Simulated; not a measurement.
CF₂I, charge +1, singlet, at a GFN2-xTB geometry (a state made from the parent by changing its charge) (all electrons, no relativity); SVWN5/STO-3G run with an electronic-structure code.

Input for the program:
Input:
```yaml
crystal:
  periodic: [false, false, false]
  atoms:
    - {symbol: F, position_ang: [-1.93329424, -1.01662280, -0.00233973]}
    - {symbol: C, position_ang: [-1.22830140, 0.02741489, -0.00872075]}
    - {symbol: F, position_ang: [-1.88585171, 1.10186364, -0.02477562]}
    - {symbol: I, position_ang: [0.78758721, -0.01757843, 0.00559175]}
basis:
  gaussian:
    orbitals: STO-3G
hamiltonian:
  xc: {name: SVWN5}
total_charge: 1
```

The log (banner, timings and long lists left out):

```
Functional definition: SVWN5
510 factors; integrals over basis functions are off by at most 3.0e-5 eV
mean field evaluation 1: about -192635.0231 eV, gradient 2.1e1 eV
mean field evaluation 2: about -192631.1780 eV, gradient 4.5e1 eV
mean field evaluation 4: about -192636.3067 eV, gradient 2.4e0 eV
mean field evaluation 8: about -192636.2985 eV, gradient 2.7e-2 eV
mean field -192636.29847919 eV, -7079.2533955375 hartree, gradient 5.9e-5 eV, S^2 0.000000; 0 other end points of the search recorded, 0 dependent functions left out
reference -192636.29848984 eV, -7079.2533959288 hartree; 38, 38 occupied and 4, 4 virtual orbitals, 510 factors
Total energy: -192636.29848984 eV, -7079.2533959288 hartree
```
